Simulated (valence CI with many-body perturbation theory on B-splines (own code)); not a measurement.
## Sensitivity of CI+MBPT for No29+

Computed by valence CI with perturbative core correlation (CI+MBPT): five valence electrons over a frozen Dirac-Fock core [Xe] 4f14, a basis of 6 s, 6 p, 5 d, 5 f, 1 g functions for each j, with the one-electron correlation potential Σ1, the two-electron term Σ2, the three-electron term Σ3, Breit, model QED; selected CI, second order for the rest, scaled by the run's own slope (own B-spline code, finite nucleus).

No measured spectrum was set against this ion. As an estimate, large intervals hold to a few tenths of a per cent, small ones and those within an open d or f shell to about a per cent. Only levels of the ground parity were solved; by the run's estimate the other parity begins above the list, which can be wrong where configurations are misplaced.

The reference run has the lowest level (5d3/2^4 5d5/2) J=5/2 and an ionisation energy of 876.102 eV. Its largest variational space holds 9998 state functions.

Levels are named by their leading jj configuration (3d3/2^4 stands for four electrons in 3d with j = 3/2), which in mixed levels can hold well under half, so a name can repeat and another be missing. Letters in brackets count levels of one name in rising energy.

Changed runs:
A. averaging of valence orbitals over low configurations on → off
B. correlating orbitals by l 3 3 3 3 1 → 4 4 0 0 0; natural orbitals for correlation on → off
C. highest l in the core sums 6 → 7; Davidson tolerance 2e-05 → 0.0003
D. start configuration 5d5 → 5d6 (bad on purpose)

Excitation energies of the reference run in cm⁻¹, and shifts in cm⁻¹:

```
                      Level  Reference       A       B       C
(5d3/2^3 5d5/2^2) J=5/2 [a]     141150    +5.2    -660    +3.1
(5d3/2^3 5d5/2^2) J=7/2 [a]     166810     +33    +337    -3.8
(5d3/2^3 5d5/2^2) J=3/2 [a]     169999     +30    +314    -3.8
   (5d3/2^3 5d5/2^2) J=11/2     173307     +38    +352     -22
    (5d3/2^3 5d5/2^2) J=9/2     182295     +36    +833    -7.3
(5d3/2^3 5d5/2^2) J=5/2 [b]     189259    -0.2   +1145    -1.9
    (5d3/2^3 5d5/2^2) J=1/2     196415     +30   +1282    +1.6
(5d3/2^3 5d5/2^2) J=7/2 [b]     198647     +33   +1355    -5.1
(5d3/2^3 5d5/2^2) J=3/2 [b]     235170     +21   +1998     -18
(5d3/2^2 5d5/2^3) J=5/2 [a]     306173    +4.1    -527     -11
(5d3/2^2 5d5/2^3) J=7/2 [a]     325265     +42    +201    -7.9
   (5d3/2^2 5d5/2^3) J=11/2     329628     +48    +181     -28
     Ionisation energy (eV)    876.102  +0.008  -0.149  -0.019
```

Run D: It gave no result: the electrons of core and valence do not add up to the charge. The program said: "core and valence hold 74 electrons, the ion has 73".

Timing: 4 of the runs behind this took 46 to 91 s of wall time each, on one thread of Arm Neoverse V2. The hosts were shared with other jobs, which can slow a run.
